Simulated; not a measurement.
A made-up structure of C$_{2}$H$_{5}$BO, singlet:

C1  (-0.931, 0.568, -0.815)
C2  (0.975, -0.409, 0.655)
B3  (-0.084, -0.529, -0.231)
O4  (2.020, -0.314, 1.454)
H5  (-0.871, 0.581, -1.908)
H6  (-1.987, 0.446, -0.553)
H7  (-0.622, 1.554, -0.464)
H8  (-0.339, -1.603, -0.552)
H9  (1.826, -0.352, 2.396)
(Å)

It is relaxed with PBE-D4/def2-SVP and then PBE0-D4/def2-TZVP. Atoms count as bonded within 1.22 times the sum of their covalent radii (H–H: 0.88 Å). The end point is not checked to be a true minimum.

Question: Does its bonding change? (A judgement: the text doesn't fix the answer.)

Answer: Computed: No: no bond forms or breaks.

Where it ends: The first stage lowers the energy by 0.35 eV in 11 steps. It ends as C₂H₅BO ([CH3][BH][C][OH]):
C1  (-0.989, 0.639, -0.865)
C2  (0.986, -0.360, 0.726)
B3  (-0.052, -0.434, -0.190)
O4  (2.038, -0.433, 1.428)
H5  (-0.919, 0.568, -1.953)
H6  (-2.034, 0.457, -0.603)
H7  (-0.740, 1.661, -0.577)
H8  (-0.146, -1.633, -0.361)
H9  (1.841, -0.522, 2.378)
(Å)

Labels in which every atom is bracketed show which atoms are joined, not bond orders.

For scale, one of the runs: PBE0-D4/def2-TZVP relaxation, 154 basis functions, launched by `dft run in.yaml --threads 2 --pin off --events-out ev --progress --plain --max-ram 4352MiB`. Hardware: 2 CPU threads of an Intel Xeon Platinum 8223CL, shared host. Wall time about 39 s.
